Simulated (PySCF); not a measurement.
A spin–spin coupling run with PySCF 2.14 (density fitting, non-relativistic, gas phase) on `N#C[Si@H]([SiH3])O[SiH3]`, CH$_{7}$NOSi$_{3}$:

```
$ OMP_NUM_THREADS=1 python probes_run.py task.json out

{"job": {"kind": "j", "xc": "B3LYP", "basis": "cc-pVTZ"}, "charge": 0, "multiplicity": 1}
N      0.727593     2.903694    -1.181447
C      0.418056     1.785481    -1.173139
Si    -0.125083    -0.001037    -1.101661
Si    -2.247236    -0.022971    -0.105045
O      0.977354    -0.836918    -0.204840
Si     1.905273    -0.815241     1.181171
H     -0.103806    -0.496324    -2.503078
H     -3.187717     0.809799    -0.912960
H     -2.750236    -1.428301    -0.038249
H     -2.131985     0.533910     1.276157
H      2.764959    -2.029508     1.168574
H      2.744354     0.417236     1.205735
H      1.013225    -0.836816     2.378454
```

Hardware: 1 thread of an Arm Neoverse V1, shared host. The job also computes field gradients.

(1) How large is the calculation?

(2) How long does it take, and how much memory does it need?

(3) And these other runs on the same molecule and hardware: spin–spin coupling at B3LYP/def2-TZVP; spin–spin coupling at B3LYP/pcJ-0; spin–spin coupling at B97-2/pcJ-1; spin–spin coupling at BHandHLYP/pcJ-1; spin–spin coupling at CAM-B3LYP/pcJ-1; spin–spin coupling at KT2/pcJ-1?

Results:

(1) 70 electrons, 290 basis functions and 849 auxiliary functions.

(2) 2.3 min of wall time, with 14 SCF cycles; peak memory 1.1 GiB. Times on a shared host scatter by some tens of per cent.

(3) B3LYP/def2-TZVP: 246 functions, 82 s; B3LYP/pcJ-0: 111 functions, 24 s; B97-2/pcJ-1: 244 functions, 2.3 min; BHandHLYP/pcJ-1: 244 functions, 110 s; CAM-B3LYP/pcJ-1: 244 functions, 2.4 min; KT2/pcJ-1: 244 functions, 49 s.
